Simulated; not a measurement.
Program: an electronic-structure code. Geometries: PBE0-D4/def2-TZVP. ΔE: electronic, gas phase. CCSD(T)/CBS adds triple-zeta CCSD(T) − MP2 to the extrapolated MP2 energy (def2 sets, frozen cores). Functionals use def2-TZVPP. B3LYP here is the variant with VWN-RPA as its local correlation; programs differ in this. def2 core potentials past Kr. For Se, Zr outer-core shells are correlated without core-valence functions, which leaves a few kJ/mol of doubt a bond. Scalar relativity is left out up to krypton. One conformer a species, not always the lowest.

Reaction (redistribution): `[OH][Zr]([OH])([F])[F]` + `C[O][AlH][SeH]` → `[OH][Zr]([OH])([F])[SeH]` + `C[O][AlH][F]`

`[OH][Zr]([OH])([F])[F]`:

Z-matrix (Å, degrees):
```
Zr
O 1 1.910
F 1 1.913 2 109.1
O 1 1.910 2 111.6 3 120.6
F 1 1.913 2 109.1 3 -118.8
H 2 0.952 1 171.6 3 -120.5
H 4 0.952 1 171.5 2 -0.1
```

`C[O][AlH][SeH]`:

```xyz
9

C    -1.204   -0.780    0.067
O    -0.561    0.264    0.732
Al    0.864    1.141    0.605
Se    2.388    0.692   -1.087
H    -2.163   -0.437   -0.334
H    -0.612   -1.179   -0.766
H    -1.402   -1.602    0.763
H     1.152    2.275    1.652
H     1.539   -0.376   -1.633
```

`[OH][Zr]([OH])([F])[SeH]`:

```xyz
8

O    -1.128    0.886    0.979
Zr    0.262   -0.178    0.227
O    -0.244   -1.976   -0.129
F     1.746   -0.129    1.427
Se    0.929    0.799   -2.095
H    -1.934    1.297    1.276
H    -0.644   -2.838   -0.193
H     1.011    2.139   -1.491
```

`C[O][AlH][F]`:

```xyz
8

C     0.177   -0.117   -1.272
O    -0.570   -0.161   -0.091
Al   -0.342    0.109    1.541
F     1.139    0.571    2.100
H    -0.270    0.597   -1.970
H     1.217    0.179   -1.098
H     0.177   -1.102   -1.751
H    -1.528   -0.075    2.541
```

| level | ΔE (kcal/mol) |
| --- | --- |
| PBE-D4 | 4.0 |
| B3LYP-D4 | 2.1 |
| B2PLYP | 1.2 |
| r2SCAN | 2.8 |
| HF/def2-TZVPP | 1.5 |
| SCS-MP2/def2-TZVPP | 0.3 |
| CCSD(T)/def2-TZVPP | 0.7 |
| MP2/CBS(def2) | 0.3 |

**Question.** What does CCSD(T)/CBS give? (Estimate.)

**Answer.** The program gave: +1.1 kcal/mol. The listed levels differ from it by 2.9, 1.0, 0.1, 1.7, 0.4, -0.8, -0.4, -0.8 kcal/mol.

Largest T1 diagnostic among the species: 0.017.

In def2-TZVPP, CCSD(T) changes the Hartree–Fock value by −0.8 kcal/mol (the triples alone add −0.2 kcal/mol) and MP2 changes it by −1.7 kcal/mol.

CCSD(T)/CBS has its own doubt, a few kJ/mol and more with outer-core shells, so smaller differences from it don't rank the levels.

Wall-clock times of runs on species here (7 to 9 atoms): PBE-D4/def2-TZVPP single point (4 runs), 1.9 to 3.7 s each; PBE0-D4/def2-TZVPP single point (4 runs), 2 to 4.3 s each; B3LYP-D4/def2-TZVPP single point (4 runs), 2.9 to 6.5 s each; PBE0-D4/def2-TZVP relaxation (4 runs), 18 s to 1.8 min each; CCSD(T)/def2-TZVPP single point (4 runs), 90 s to 7.6 min each; PBE0-D4/def2-TZVP vibrational analysis (3 runs), 71 s to 2.7 min each. They ran on 2 to 4 threads of Arm Neoverse V1 or Arm Neoverse V2 (where recorded). Some hosts were shared, and the program was a development build.
